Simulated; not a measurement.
Species: Lv. Configuration: [Rn] 5f14 6d10 7s2 7p2 6f2 (a chosen configuration; the ground configuration is not known).

Calculated with a radial shooting solver on a logarithmic mesh with Libxc functionals: Dirac Kohn-Sham, XLYP, spin-unpolarised, spherical densities, point nucleus; open shells fill j = l - 1/2 first.

Energy parts (eV):
total: -1429129.97
kinetic: 2220978.03
electron-nucleus: -4128052.29
Hartree: 498815.58
exchange-correlation: -20871.28

Orbitals (lengths in bohr, moments of r in powers of bohr; r(90%) holds 90 % of the orbital's charge):
| orbital | occ. | eigenvalue (eV) | <r^4> | <1/r> | <r> | r(90%) |
|---|---|---|---|---|---|---|
| 1s1/2 | 2 | -213620.0 | 4.738e-08 | 215.8 | 0.009004 | 0.0174 |
| 2s1/2 | 2 | -44257.13 | 5.527e-06 | 58.54 | 0.03702 | 0.0604 |
| 2p1/2 | 2 | -42853.58 | 2.862e-06 | 57.91 | 0.02852 | 0.0507 |
| 2p3/2 | 4 | -29398.93 | 9.988e-06 | 30.00 | 0.04282 | 0.0699 |
| 3s1/2 | 2 | -11956.39 | 0.0002034 | 19.98 | 0.09916 | 0.148 |
| 3p1/2 | 2 | -11349.87 | 0.0001646 | 19.71 | 0.09169 | 0.141 |
| 3p3/2 | 4 | -8070.783 | 0.0004041 | 12.29 | 0.1172 | 0.176 |
| 3d3/2 | 4 | -7261.630 | 0.0002409 | 12.18 | 0.09966 | 0.155 |
| 3d5/2 | 6 | -6735.612 | 0.0002990 | 11.21 | 0.1064 | 0.164 |
| 4s1/2 | 2 | -3488.956 | 0.003821 | 8.352 | 0.2132 | 0.306 |
| 4p1/2 | 2 | -3205.050 | 0.003694 | 8.176 | 0.2092 | 0.305 |
| 4p3/2 | 4 | -2259.318 | 0.007938 | 5.669 | 0.2553 | 0.368 |
| 4d3/2 | 4 | -1862.424 | 0.007411 | 5.502 | 0.2463 | 0.364 |
| 4d5/2 | 6 | -1718.096 | 0.008824 | 5.152 | 0.2580 | 0.380 |
| 4f5/2 | 6 | -1198.742 | 0.007007 | 4.944 | 0.2369 | 0.360 |
| 4f7/2 | 8 | -1155.783 | 0.007596 | 4.814 | 0.2424 | 0.367 |
| 5s1/2 | 2 | -950.5642 | 0.05395 | 3.833 | 0.4196 | 0.591 |
| 5p1/2 | 2 | -824.7171 | 0.05883 | 3.694 | 0.4263 | 0.605 |
| 5p3/2 | 4 | -546.6827 | 0.1241 | 2.729 | 0.5148 | 0.728 |
| 5d3/2 | 4 | -376.6375 | 0.1583 | 2.531 | 0.5399 | 0.776 |
| 5d5/2 | 6 | -338.8848 | 0.1894 | 2.386 | 0.5649 | 0.812 |
| 6s1/2 | 2 | -199.8216 | 0.8496 | 1.729 | 0.8384 | 1.18 |
| 6p1/2 | 2 | -152.9099 | 1.100 | 1.606 | 0.8888 | 1.26 |
| 5f5/2 | 6 | -135.9103 | 0.3501 | 2.043 | 0.6351 | 0.948 |
| 5f7/2 | 8 | -127.3962 | 0.3848 | 1.990 | 0.6499 | 0.970 |
| 6p3/2 | 4 | -89.4104 | 2.700 | 1.196 | 1.109 | 1.57 |
| 6d3/2 | 4 | -37.0921 | 6.884 | 0.9593 | 1.360 | 1.99 |
| 6d5/2 | 6 | -31.5229 | 9.068 | 0.8923 | 1.451 | 2.13 |
| 7s1/2 | 2 | -29.4995 | 25.17 | 0.6811 | 1.929 | 2.75 |
| 7p1/2 | 2 | -18.2133 | 49.40 | 0.5743 | 2.253 | 3.27 |
| 7p3/2 | 0 | -10.6661 | 151.7 | 0.4185 | 2.981 | 4.33 |
| 6f5/2 | 2 | -0.4186 | 29340 | 0.1225 | 10.27 | 16.2 |
| 6f7/2 | 0 | -0.4138 | 30150 | 0.1207 | 10.36 | 16.3 |

The highest occupied level is 6f5/2 at -0.419 eV. The configuration is held as typed, so some empty levels lie below it. The density falls to 0.001 e/bohr^3 at r = 4.06 bohr.

Timing: the calculation behind this took 0.25 s on one thread of AMD EPYC 7R43. The host was shared, so the time is rough.
